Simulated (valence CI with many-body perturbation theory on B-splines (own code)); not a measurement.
The numbers below are computed, except where a source is named.
Mc83+: what the settings do

Level of theory: relativistic CI+MBPT: four valence electrons over a frozen Dirac-Fock core [Ar] 3d10, radial functions for each j: 6 s, 6 p, 5 d, 3 f, 1 g, with the one-electron correlation potential Σ1, the two-electron term Σ2, the three-electron term Σ3, Breit, model QED; selected CI, second order for the rest, scaled by the run's own slope (own B-spline code, finite nucleus).

The last digits are not significant, and no measured levels were compared; by estimate large intervals hold to a few tenths of a per cent, small ones and those within an open d or f shell to about a per cent. The start configuration was taken from a lighter ion of the sequence.

The reference run has the lowest level (4s^2 4p1/2^2) J=0 and an ionisation energy of 8305.16 eV. Its largest variational space holds 9999 state functions.

Levels are named by their leading jj configuration (3d3/2^4 stands for four electrons in 3d with j = 3/2), which in mixed levels can hold well under half, so a name can repeat and another be missing.

Changed runs:
A. scale of Σ1 1 → 0; scale of Σ2 1 → 0; three-electron term on → off
B. Breit term on → off
C. highest l with Σ1, explicit Σ2 and valence Breit (higher l get mean screening factors) 3 → 2; scale of Σ2 1 → 0.8
D. highest l in the core sums 6 → 1 (bad on purpose)

Excitation energies of the reference run in cm⁻¹, and shifts in cm⁻¹:

```tsv
Level	Reference	A	B	C	D
(4s^2 4p1/2 4p3/2) J=1	8988770	-14324	+99353	-1238	-8406
(4s^2 4p1/2 4p3/2) J=2	9044420	-13603	+101348	-1101	-8062
(4s 4p1/2^2 4p3/2) J=2	10743800	-11014	+41636	-1065	-5911
(4s 4p1/2^2 4p3/2) J=1	10944800	-4904	+42756	+123	-631
(4s^2 4p1/2 4d3/2) J=2	11462600	-8190	+102199	-679	-2854
(4s^2 4p1/2 4d3/2) J=1	11756800	+4126	+98677	+1765	+8119
(4s^2 4p1/2 4d5/2) J=2	13181900	-4103	+122375	+605	+747
(4s^2 4p1/2 4d5/2) J=3	13204100	-5136	+125724	+399	-203
(4s 4p1/2^2 4d3/2) J=1	13237100	-4006	+38950	-355	+252
(4s 4p1/2^2 4d3/2) J=2	13302000	-3393	+41309	-234	+597
(4s 4p1/2^2 4d5/2) J=3	14918900	-2068	+65997	+373	+2050
(4s 4p1/2^2 4d5/2) J=2	15039100	+139	+63056	+696	+3806
Ionisation energy (eV)	8305.16	-3.82	+20.24	-0.25	-2.87
```

Timing: 5 timed runs behind this took 14 to 26 s of wall time each (median 25 s), on one thread of Arm Neoverse V1. The hosts were shared with other jobs, which can slow a run.
